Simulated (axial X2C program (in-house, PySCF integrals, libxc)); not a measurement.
# McF: cheaper levels and CCSD(T), 2c

Calculated with an in-house all-electron X2C program for linear molecules (integrals from PySCF). Two-component (2c) means X2C with spin–orbit coupling and atomic mean-field two-electron Coulomb and Gaunt terms. Basis: Mc dyall-cv3z [14s16p11d8f1g], F dyall-av3z [7s6p3d2f] (cores contracted in-house); Gaussian nuclei, density fitting, unrestricted open shells. Masses: Mc 290 u (mass number), F 18.998 u.

State: Ω = 0 (closed shell); fragments Mc + F.

```tsv
level	Re (Å)	ωe (cm⁻¹)	De (eV)
PBE0	2.301	392.5	4.13
HF	2.331	374.8	2.24
MP2	2.330	380.8	4.53
CCSD	2.325	383.5	4.03
B97-3	2.326	375.9	4.23
```

Correlated methods: 12 electrons correlated (number of frozen shells: Mc 6 s, 5 p, 4 d, 2 f; F 1 s), 246 virtual spin orbitals or spinors in MP2, 90 natural virtuals in coupled cluster.

CCSD(T), same Hamiltonian and basis:

Re = 2.329 Å, ωe = 382.1 cm⁻¹, De = 4.17 eV; T1 = 0.017 (Lee–Taylor normalisation).

Question: Give the differences from CCSD(T) in the columns below.

Answer: 

```json
{"level": "PBE0", "ΔRe (Å)": "-0.028", "Δωe (cm⁻¹)": "10", "ΔDe (eV)": "-0.04"}
{"level": "HF", "ΔRe (Å)": "0.002", "Δωe (cm⁻¹)": "-7", "ΔDe (eV)": "-1.93"}
{"level": "MP2", "ΔRe (Å)": "0.001", "Δωe (cm⁻¹)": "-1", "ΔDe (eV)": "0.36"}
{"level": "CCSD", "ΔRe (Å)": "-0.004", "Δωe (cm⁻¹)": "1", "ΔDe (eV)": "-0.14"}
{"level": "B97-3", "ΔRe (Å)": "-0.003", "Δωe (cm⁻¹)": "-6", "ΔDe (eV)": "0.06"}
```

Occupations by symmetry block were frozen at the best pattern of an incomplete PBE0 search. Closed shells are restricted here (equal orbitals for both partners); the stretched side of such a curve lies too high. Dissociation energies refer to the lowest single-determinant-based atoms at the same level and basis. CCSD and (T) use frozen natural virtuals with an MP2 correction for the truncation; (T) itself is uncorrected, so its De runs slightly low. In 2c an atomic determinant is not the ground J level, so De misses part of the atomic spin–orbit lowering. This holds for PBE0, B97-3. The functionals have no current-density term, which raises determinants with orbital currents, atoms included. The 2c closed shell (π1/2)² is the Ω = 0⁺ component of the spin-free π² triplet, mixed with the ¹Σ⁺ state; no single spin-free determinant represents it. With the outer-core shells frozen, correlated bond lengths of heavy atoms tend to come out a few hundredths of an ångström too long.

Time and hardware: 5 timed runs behind this (inputs of 2 atoms) needed 6.7 to 56 s of wall time each (median 9.4 s), on one thread of Intel Xeon at 2.3 GHz. The hosts were shared with other jobs.
